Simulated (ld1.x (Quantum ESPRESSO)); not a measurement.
**PBE PAW dataset for lithium (Li), scalar-relativistic all-electron reference.**

| Quantity | Value |
| --- | --- |
| Element | lithium (Li) |
| Generator | ld1.x (Quantum ESPRESSO) 7.5 |
| Type | PAW |
| Functional | PBE |
| Relativity | scalar-relativistic |
| Frozen core | none |
| Valence charge | 3 |
| Reference configuration | 1s2 2s1 2p0 |
| Partial waves | 1s (bound): rcut 1.05, rcutus 1.35 bohr; 2s (bound): rcut 1.05, rcutus 1.35 bohr; 2p (bound, empty): rcut 3.95, rcutus 4.40 bohr; 2p channel at 3.05 Ry: rcut 3.95, rcutus 4.40 bohr |
| Local potential | all-electron potential smoothed inside 1.40 bohr (lloc = -1) |
| Core correction | none |
| Augmentation charge | GAUSS, radius 1.15 bohr |

All-electron outer shells of the reference configuration (PBE, scalar-relativistic, ld1.x):

```csv
shell,level (eV),outermost node (bohr),outermost maximum (bohr)
1s,-51.85,–,0.36
2s,-2.87,0.83,3.12
2p,-1.09,–,3.81
```

(1) Estimate the cutoffs (Ry, on a coarse ladder) from which the occupation-weighted sum of valence levels, in a spherical-Bessel basis at the reference potential, stays within 10 and 1 mRy of its value at 400 Ry.

(2) Does the potential have ghost states?

(3) Is the overlap operator S = 1 + Σ q|β⟩⟨β| positive definite (Bessel basis up to 400 Ry)?

(4) Which valence shell sets the plane-wave cutoff?

Results:

(1) 40 Ry and 55 Ry.

(2) No extra level below or beside the all-electron valence levels (s, p, d, f tested).

(3) Yes: its lowest eigenvalue is 0.14 (s channel).

(4) 2s: its level needs 50 Ry to come within 1 mRy, against 30 Ry for 1s.

Test run stopped at test 2 of 4 (negative rho), 1 before it not solved. Not counted: 1s2 2s0 2p0 (solver errors, printed error -76.8 eV).

Cost: the run behind this took 1.8 s of wall time on one thread (processor not recorded).
